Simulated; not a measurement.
Values are calculated unless marked as measured or tabulated.
Ionisation ladder of thulium, from Tm to Tm12+. Each ion is in the ground configuration listed by NIST, and IE = E(next ion) - E(this ion). Level of theory: Dirac Kohn-Sham, PBE, spin-unpolarised, spherical densities, point nucleus; open shells fill j = l - 1/2 first (a radial shooting solver on a logarithmic mesh with Libxc functionals).

species           configuration  E (hartree)  IE, Delta-SCF (eV)  -e(HOMO) (eV)   HOMO  <r> HOMO (bohr)  IE, NIST (eV)       kind  error (eV)
Tm                [Xe] 4f13 6s2  -13582.1820               6.461          2.539  4f7/2            0.824          6.184       exp.      +0.276
Tm+               [Xe] 4f13 6s1  -13581.9445              12.100          9.165  6s1/2             3.59          12.07  semi-emp.      +0.035
Tm2+                  [Xe] 4f13  -13581.4999              25.751         16.973  4f7/2            0.810          23.66  semi-emp.      +2.091
Tm3+                  [Xe] 4f12  -13580.5535              45.286         35.058  4f7/2            0.756          42.41  semi-emp.      +2.876
Tm4+                  [Xe] 4f11  -13578.8893              78.189         55.927  4f7/2            0.717              -                      -
Tm5+     [Kr] 4d10 4f11 5s2 5p5  -13576.0159              93.911         73.086  4f7/2            0.708             98     theory      -4.089
Tm6+     [Kr] 4d10 4f11 5s2 5p4  -13572.5647              110.14         91.002  4f7/2            0.699            116     theory        -5.9
Tm7+     [Kr] 4d10 4f11 5s2 5p3  -13568.5172              126.82         109.62  4f7/2            0.690            133     theory        -6.2
Tm8+     [Kr] 4d10 4f11 5s2 5p2  -13563.8564              152.71         128.90  4f7/2            0.682            160     theory        -7.3
Tm9+     [Kr] 4d10 4f11 5s2 5p1  -13558.2443              171.06         149.47  4f7/2            0.673            180     theory        -8.9
Tm10+        [Kr] 4d10 4f11 5s2  -13551.9580              185.04         170.66  4f7/2            0.665            205     theory       -20.0
Tm11+        [Kr] 4d10 4f10 5s2  -13545.1579              214.90         199.70  4f7/2            0.643            239     theory       -24.1
Tm12+         [Kr] 4d10 4f9 5s2  -13537.2603              264.18         230.37  4f7/2            0.624            274     theory        -9.8

Reference values: NIST Atomic Spectra Database (exp. = measured, semi-emp. = semi-empirical, theory = theoretical value adopted there). Errors are taken from the NIST values before rounding. The ionisation energy per charge of the ion left behind rises most, in proportion, at Tm2+ ([Xe] 4f13), from 6.050 to 8.584 eV. Against the entries that are not theoretical the mean signed error is +5.1 % and the largest +8.8 %. Spin polarisation and multiplet splitting are left out, so open shells lie too high by an amount that depends on their filling.

Beside tabulated values, note that spin-unpolarised runs miss the spin-polarisation part of the exchange energy of open shells. No tabulated value is given for the 4+ ions of Nd, Pm and Eu to Yb, where it belongs to another shell than the one emptied here.

Cost: 14 timed runs behind this took 0.18 to 5.3 s of wall time each (median 0.22 s), on one thread (processor not recorded).
